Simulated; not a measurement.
Polarisabilities and homonuclear dispersion coefficients (atomic units). Level of theory: scalar-relativistic Kohn-Sham, LDA (Slater exchange, Perdew-Wang correlation), spin-polarised, spherical densities, finite nucleus; open shells are filled with parallel spins first (spin-orbit coupling, left out, can overturn this in heavy ions); Fermi nuclear charge, rms radius of each element as measured or else 0.836 A^(1/3) + 0.57 fm (a radial shooting solver on a logarithmic mesh with Libxc functionals). Response by self-consistent Sternheimer equations with the Hartree and adiabatic LDA kernel, the relativistic mass of each level held fixed and spin-orbit coupling left out. For heavy and open-shell atoms this level of theory can miss by tens of per cent. "Uncoupled" leaves out the induced potential. Quadrupole and octupole values are given only where no p, d or f shell is open.

species       configuration  alpha1 (bohr^3)  alpha1, uncoupled  alpha2 (bohr^5)  alpha3 (bohr^7)     C6     C8  recommended alpha1
O              [He] 2s2 2p4            5.999              7.157                -                -  18.14      -         5.3 +/- 0.2
Rh             [Kr] 4d8 5s1            51.34              86.70                -                -  453.6      -           66 +/- 10
Md            [Rn] 5f13 7s2            105.2              184.1                -                -   1417      -          109 +/- 20
Ne                     [Ne]            3.057              3.490            9.689            65.38  7.409  114.9    2.6611 +/- 3e-05
Pb3+     [Xe] 4f14 5d10 6s1            8.271              14.08            23.09            138.9  47.09  705.2                   -
Sr3+      [Ar] 3d10 4s2 4p5            4.503              7.142                -                -  18.72      -                   -
Cu+               [Ar] 3d10            8.170              11.19            72.75            317.5  27.94  603.4                   -
Zn            [Ar] 3d10 4s2            36.16              64.09            294.5             4495  257.5  11710       38.67 +/- 0.3
N              [He] 2s2 2p3            8.191              10.18                -                -  28.01      -         7.4 +/- 0.2
Gd+        [Xe] 4f7 5d1 6s1            63.95              95.49                -                -  582.3      -                   -

Recommended values: Schwerdtfeger and Nagle, table of static dipole polarisabilities (2023 update), measured or computed.

Timing: 10 timed runs behind this took 0.21 to 2.2 s of wall time each (median 0.77 s), on one thread (processor not recorded).
